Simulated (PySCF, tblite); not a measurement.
C5H9ClOSi2.
SMILES with atom numbers: `[SiH3:1][O:2][C:3]1=[C:4]([Cl:5])[CH:6]=[CH:7][SiH2:8][CH2:9]1` (hydrogens: H10, H11, H12 on Si1; H13 on C6; H14 on C7; H15, H16 on Si8; H17, H18 on C9)

Geometry (GFN2-xTB, Å), atoms numbered from 1 in this order:
```xyz
18
C5H9ClOSi2 angstrom
Si     3.138   -0.280   -0.637
O      1.607    0.264   -0.800
C      0.422    0.182   -0.192
C      0.187   -0.509    0.941
Cl     1.521   -1.336    1.707
C     -1.075   -0.663    1.621
C     -2.272   -0.328    1.121
Si    -2.407    0.399   -0.593
C     -0.627    1.009   -0.871
H      3.679    0.348   -1.838
H      3.772    0.242    0.570
H      3.211   -1.736   -0.713
H     -0.997   -1.116    2.602
H     -3.146   -0.519    1.725
H     -3.317    1.548   -0.654
H     -2.804   -0.599   -1.597
H     -0.364    1.073   -1.927
H     -0.535    2.025   -0.477
```

Method: PBE0/pcSseg-1 in PySCF (dipole) on a GFN2-xTB geometry, gas phase.

Take the most abundant isotopes and a rigid rotor. The values belong to one conformer with, in the numbering `[SiH3:1][O:2][C:3]1=[C:4]([Cl:5])[CH:6]=[CH:7][SiH2:8][CH2:9]1`, Si1–O2–C3–C4 1°, C3–C4–C6–C7 12°, C6–C7–Si8–C9 -20°, C7–Si8–C9–C3 32°, O2–C3–C9–Si8 154°.

**Question.** What are A, B and C (MHz)?

**Answer.** Ia = 291.03, Ib = 720.76, Ic = 986.31 u·Å²; 505379 MHz·u·Å²/I gives A = 1737, B = 701.2, C = 512.4 MHz.

**Question.** What kind of rotor is it?

**Answer.** An asymmetric top. Ray's parameter κ = (2B − A − C)/(A − C) = -0.692; −1 is the prolate and +1 the oblate limit.

**Question.** Is it planar, by Δ = Ic − Ia − Ib?

**Answer.** Not planar: Δ = Ic − Ia − Ib = -25.47 u·Å². For a rigid frame Δ = −2 Σ m c², so Σ m c² = 12.73 u·Å² lies off the ab plane: 8.30 from hydrogen and 4.43 from heavier atoms. The atom farthest from that plane is 1.64 Å away.

**Question.** Give the other two planar moments, Paa and Pbb, and the rms extents of the mass along the axes.

**Answer.** Paa = Σ m a² = (Ib + Ic − Ia)/2 = 708.02 and Pbb = Σ m b² = (Ia + Ic − Ib)/2 = 278.29 u·Å². With the mass M = 175.99 u, the rms extents √(P/M) along a, b and c are 2.01, 1.26, 0.27 Å.

**Question.** Which types of transition are allowed, and where do some lines up to J = 4 fall?

**Answer.** The dipole components are |μa| = 0.66 D, |μb| = 0.55 D, |μc| = 0.26 D. Intensities carry the squares of the components, which stand as 1.00 : 0.69 : 0.15 (a : b : c). Some lines, for components of 0.1 D or more:

| type | branch | J(Ka,Kc) | MHz | lower level (cm⁻¹) |
| --- | --- | --- | --- | --- |
| a | Q | 2(1,1) ← 2(1,2) | 566 | 0.150 |
| b | Q | 4(1,3) ← 4(0,4) | 2337 | 0.394 |
| c | Q | 4(2,3) ← 4(1,3) | 2496 | 0.472 |
| b | Q | 2(2,0) ← 2(1,1) | 3130 | 0.169 |
| a | R | 3(2,2) ← 2(2,1) | 3641 | 0.272 |
| c | R | 2(1,1) ← 1(0,1) | 3840 | 0.040 |
| a | R | 4(0,4) ← 3(0,3) | 4638 | 0.239 |
| a | R | 4(2,3) ← 3(2,2) | 4836 | 0.394 |
| a | R | 4(2,2) ← 3(2,1) | 5052 | 0.397 |
| b | R | 4(1,4) ← 3(0,3) | 5100 | 0.239 |
| a | R | 4(1,3) ← 3(1,2) | 5179 | 0.299 |
| c | R | 3(1,2) ← 2(0,2) | 5345 | 0.121 |
| b | Q | 3(3,0) ← 3(2,1) | 5549 | 0.397 |
| b | R | 2(2,1) ← 1(1,0) | 5722 | 0.081 |
| b | Q | 4(3,2) ← 4(2,3) | 5723 | 0.555 |
| c | R | 2(2,1) ← 1(1,1) | 5911 | 0.075 |
| b | R | 2(2,0) ← 1(1,1) | 5934 | 0.075 |
| c | R | 4(1,3) ← 3(0,3) | 6975 | 0.239 |
| b | R | 3(2,1) ← 2(1,2) | 7429 | 0.150 |
| b | R | 4(2,3) ← 3(1,2) | 7675 | 0.299 |
| b | Q | 4(4,0) ← 4(3,1) | 7858 | 0.746 |
| c | R | 3(3,1) ← 2(2,1) | 9303 | 0.272 |
| b | R | 3(3,0) ← 2(2,1) | 9305 | 0.272 |
| b | R | 4(3,2) ← 3(2,1) | 10444 | 0.397 |
| c | R | 4(3,1) ← 3(2,1) | 10456 | 0.397 |
| b | R | 4(3,1) ← 3(2,2) | 10572 | 0.394 |
| b | R | 4(4,1) ← 3(3,0) | 12765 | 0.583 |
| b | R | 4(4,0) ← 3(3,1) | 12767 | 0.583 |

Its GFN2-xTB frequencies are all real (lowest 33 cm⁻¹). No vibrational averaging or centrifugal distortion is included, and the geometry carries the error of its method. A rigid rotor knows nothing of internal rotation, which can split or shift real lines. Quadrupole hyperfine structure (35Cl) is left out.

Wall time with 18 atoms in the input: PBE0/pcSseg-1 NMR shielding in PySCF, 2.2 min, on one thread of Intel Xeon at 2.5 GHz. The hosts were shared with other jobs, which can slow a run.
